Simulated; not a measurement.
Species: Tm6+. Configuration: [Kr] 4d10 4f11 5s2 5p4.

Calculated with a radial shooting solver on a logarithmic mesh with Libxc functionals: Dirac Kohn-Sham, PBE, spin-unpolarised, spherical densities, finite nucleus; open shells fill j = l - 1/2 first; Fermi nuclear charge, rms radius 5.2256 fm.

Energy parts (hartree):
| part | energy |
|---|---|
| total | -13571.0904 |
| kinetic | 15025.3934 |
| electron-nucleus | -33428.5530 |
| Hartree | 5115.7463 |
| exchange-correlation | -283.6771 |

Orbitals (lengths in bohr, moments of r in powers of bohr; <r^-3> diverges for s and p1/2; r(90%) holds 90 % of the orbital's charge):
| orbital | occ. | eigenvalue (hartree) | <r> | r(90%) | <r^-3> | <r^4> |
|---|---|---|---|---|---|---|
| 1s1/2 | 2 | -2179.037 | 0.02001 | 0.0363 | - | 8.083e-07 |
| 2s1/2 | 2 | -370.2448 | 0.08431 | 0.131 | - | 0.0001244 |
| 2p1/2 | 2 | -353.0985 | 0.07008 | 0.116 | - | 0.00007590 |
| 2p3/2 | 4 | -317.0793 | 0.07747 | 0.126 | 12820 | 0.0001047 |
| 3s1/2 | 2 | -85.84816 | 0.2205 | 0.324 | - | 0.004694 |
| 3p1/2 | 2 | -78.29320 | 0.2103 | 0.316 | - | 0.004200 |
| 3p3/2 | 4 | -70.68818 | 0.2241 | 0.335 | 2813 | 0.005334 |
| 3d3/2 | 4 | -57.78376 | 0.1973 | 0.307 | 480.2 | 0.003727 |
| 3d5/2 | 6 | -56.12194 | 0.2016 | 0.313 | 417.9 | 0.004012 |
| 4s1/2 | 2 | -19.61283 | 0.4969 | 0.714 | - | 0.1132 |
| 4p1/2 | 2 | -16.56989 | 0.5050 | 0.735 | - | 0.1261 |
| 4p3/2 | 4 | -14.84389 | 0.5364 | 0.780 | 639.2 | 0.1602 |
| 4d3/2 | 4 | -9.82861 | 0.5613 | 0.843 | 94.14 | 0.2161 |
| 4d5/2 | 6 | -9.51238 | 0.5722 | 0.859 | 80.50 | 0.2332 |
| 5s1/2 | 2 | -4.93725 | 1.156 | 1.65 | - | 3.195 |
| 5p1/2 | 2 | -4.02487 | 1.254 | 1.80 | - | 4.547 |
| 5p3/2 | 2 | -3.74649 | 1.329 | 1.91 | 103.3 | 5.690 |
| 4f5/2 | 6 | -3.39502 | 0.6901 | 1.15 | 13.37 | 0.7925 |
| 4f7/2 | 5 | -3.34437 | 0.6987 | 1.16 | 12.84 | 0.8339 |

The highest occupied level is 4f7/2 at -91.005 eV. Summed over all electrons, <r^2> = 24.26 bohr^2, which gives a Langevin (diamagnetic) susceptibility term of -19.2 x 10^-6 cm^3/mol.

The run behind this took 0.16 s of wall time on one thread (processor not recorded).
